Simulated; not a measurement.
All-electron atom: Pa3+ in [Rn] 5f0.75 7p1.25 (fractional occupations, a model configuration). Calculated with a radial shooting solver on a logarithmic mesh with Libxc functionals: scalar-relativistic Kohn-Sham, PBEsol, spin-unpolarised, spherical densities, finite nucleus; Fermi nuclear charge, rms radius 5.6995 fm.

Normalised radial functions P(r) = r R(r), r in bohr:

```
   r/bohr * 5d, o 6p (the largest magnitude, 1.23, reaches the edge; | marks zero, & curves that meet)
 0.002698                             &
  0.00436                             &
 0.006991                             *o
  0.01121                             * o
  0.01811                             |* o
  0.02904                             |  *o
  0.04693                             | o   *
  0.07523                           o |         *
   0.1216                        o    |      *
   0.1949                      *      |  o
   0.3125               *             |     o
    0.505                     o       |        *
   0.8096                        o    |                          *
    1.308                             |              * o
    2.098                             | *             o
     3.39                             *   o
    5.435                             &
    8.713                             &
```

5d: eigenvalue -125.34 eV, 2 radial nodes at r = 0.158, 0.435 bohr, <r> = 0.902 bohr, 90 % of the charge inside 1.31 bohr. 6p: eigenvalue -50.798 eV, 4 radial nodes at r = 0.0604, 0.172, 0.396, 0.902 bohr, <r> = 1.76 bohr, 90 % of the charge inside 2.51 bohr.

Cost: the run behind this took 0.17 s of wall time on one thread (processor not recorded).
